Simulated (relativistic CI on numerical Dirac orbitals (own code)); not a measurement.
Method of calculation: Dirac-Coulomb-Breit CI, orbitals from a KLI potential per configuration, model QED (radiative potential, 1s self-energy scaled to tabulated hydrogen-like ionisation energies up to Z = 110 and extrapolated), unscaled Slater integrals (own radial code, finite nucleus).

Configurations in the expansion (outside the closed core [Kr] 4d10 4f14): 5s2.5p6.5d3, 5s2.5p6.5d2.5f, 5s2.5p5.5d4, 5s2.5p6.5d2.5g, 5s2.5p6.5d2.6s, 5s2.5p5.5d3.5f, 5s.5p6.5d4, 5s2.5p6.5d.5f.6s, 5s2.5p5.5d3.5g, 5s2.5p6.5d2.6p, 5s.5p6.5d3.5f, 5s2.5p6.5d.5f.5g, 5s2.5p6.5d2.6d, 5s.5p6.5d3.5g, 5s2.5p6.5d2.7s, 5s2.5p6.5d2.6g, 5s.5p6.5d3.6s, 5s2.5p6.5d2.8s, 5s2.5p6.5d.5f2, 5s2.5p6.5f3, 5s2.5p6.5f2.5g, 5s2.5p6.5f2.6s, 5s2.5p5.5d.5f3, 5s2.5p6.5d.6s2, 5s2.5p6.5f.6s2, 5s2.5p6.5g.6s2, 5s2.5p5.5d.5f.6s2, 5s.5p6.5d2.6s2, 5s.5p6.5d.5f.6s2, 5s.5p6.5d.5g.6s2, 5s.5p5.5d2.5f.6s2. Double excitations out of closed p, d and f shells are left out; levels of such configurations are missing from the list, as are those of other unlisted configurations, and high levels can miss mixing partners. These lack a partner that the ground configuration has and come out too high: 5s2.5p5.5d3.5g, 5s2.5p6.5d2.6p, 5s.5p6.5d3.5f, 5s2.5p6.5d2.6d, 5s.5p6.5d3.5g.

At this charge energies of transitions that change n are usually good to better than 1 %, and those within a shell (Δn = 0) to a few per cent.

Outline of the computed level scheme of Lv XLVI. Lowest level of each configuration: 5s2.5p6.5d3 2D_3/2 at 0.000 eV; 5s2.5p5.5d4 4P°_3/2 at 183.489 eV; 5s2.5p6.5d2.5f 4H°_7/2 at 272.488 eV.

Some strong electric-dipole decays among the lowest 45 levels: 5s2.5p5.5d4 4D°_1/2 → 5s2.5p6.5d3 2D_3/2 (1.4e+12 s⁻¹); 5s2.5p5.5d4 2D°_3/2 → 5s2.5p6.5d3 2D_3/2 (8.4e+11 s⁻¹); 5s2.5p5.5d4 2F°_5/2 → 5s2.5p6.5d3 2D_3/2 (6.2e+11 s⁻¹); 5s2.5p5.5d4 4P°_1/2 → 5s2.5p6.5d3 4P_3/2 (2.3e+10 s⁻¹); 5s2.5p5.5d4 4P°_3/2 → 5s2.5p6.5d3 2D_3/2 (2.1e+10 s⁻¹); 5s2.5p5.5d4 4D°_1/2 → 5s2.5p6.5d3 4P_1/2 (2.1e+10 s⁻¹); 5s2.5p5.5d4 4F°_9/2 → 5s2.5p6.5d3 2H_9/2 (1.6e+10 s⁻¹); 5s2.5p5.5d4 4D°_5/2 → 5s2.5p6.5d3 4F_5/2 (1.3e+10 s⁻¹).

LS names give the leading component of a level, which can be under half, so a name can repeat, a term be missing and a line seem to break the LS rules.

Cost: the run behind this took 17 s (wall time) on one thread of Intel Xeon Platinum 8259CL (Skylake/Cascade Lake). The host was shared, so the time is rough.
